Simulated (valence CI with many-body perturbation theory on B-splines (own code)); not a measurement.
**Sensitivity of CI+MBPT for Hs³⁶⁺**

Calculated by valence CI with perturbative core correlation (CI+MBPT): four valence electrons over a frozen Dirac-Fock core [Xe] 4f14, radial functions for each j: 6 s, 6 p, 5 d, 5 f, 1 g, with the one-electron correlation potential Σ1, the two-electron term Σ2, the three-electron term Σ3, Breit, model QED; selected CI, second order for the rest, scaled by the run's own slope (own B-spline code, finite nucleus).

No measured spectrum was set against this ion. As an estimate, large intervals hold to a few tenths of a per cent, small ones and those within an open d or f shell to about a per cent. Only levels of the ground parity were solved; by the run's estimate the other parity begins above the list, which can be wrong where configurations are misplaced.

The reference run has the lowest level (5d3/2^4) J=0 and an ionisation energy of 1255.06 eV. Its largest variational space holds 8347 state functions.

Levels are named by their leading jj configuration (3d3/2^4 stands for four electrons in 3d with j = 3/2), which in mixed levels can hold well under half, so a name can repeat and another be missing. Letters in brackets count levels of one name in rising energy.

Changed runs:
A. scale of Σ1 1 → 0
B. selection threshold (hartree) 2e-08 → 1e-05
C. correlating orbitals by l 3 3 3 3 1 → 4 4 0 0 0
D. Davidson tolerance 2e-05 → 0.03 (bad on purpose)

Excitation energies of the reference run in cm⁻¹, and shifts in cm⁻¹:

```tsv
Level	Reference	A	B	C	D
(5d3/2^3 5d5/2) J=1	232697	-1982	+11	-447	0
(5d3/2^3 5d5/2) J=4	265092	-1992	+42	+425	+0.1
(5d3/2^3 5d5/2) J=2	271413	-2020	+31	+613	+0.1
(5d3/2^3 5d5/2) J=3	278775	-2012	+34	+760	+0.1
(5d3/2^2 5d5/2^2) J=2 [a]	486937	-3929	+29	-179	+0.1
(5d3/2^2 5d5/2^2) J=0 [a]	487959	-3953	+0.5	-533	0
(5d3/2^2 5d5/2^2) J=4 [a]	497389	-3970	+41	-74	+0.1
(5d3/2^2 5d5/2^2) J=3 [a]	499779	-3972	+35	+10	+0.1
(5d3/2^2 5d5/2^2) J=5	511585	-3968	+44	+441	+0.1
(5d3/2^2 5d5/2^2) J=6	521366	-3977	+48	+725	+8.0
(5d3/2^2 5d5/2^2) J=1	521607	-3980	+22	+671	+0.1
(5d3/2^2 5d5/2^2) J=3 [b]	528751	-3958	+44	+957	+0.1
Ionisation energy (eV)	1255.06	-2.60	+0.00051	-0.11	0
```

Cost: 5 timed runs behind this needed 39 to 52 s of wall time each (median 50 s), on one thread of Arm Neoverse V1. The hosts were shared, so the times are rough.
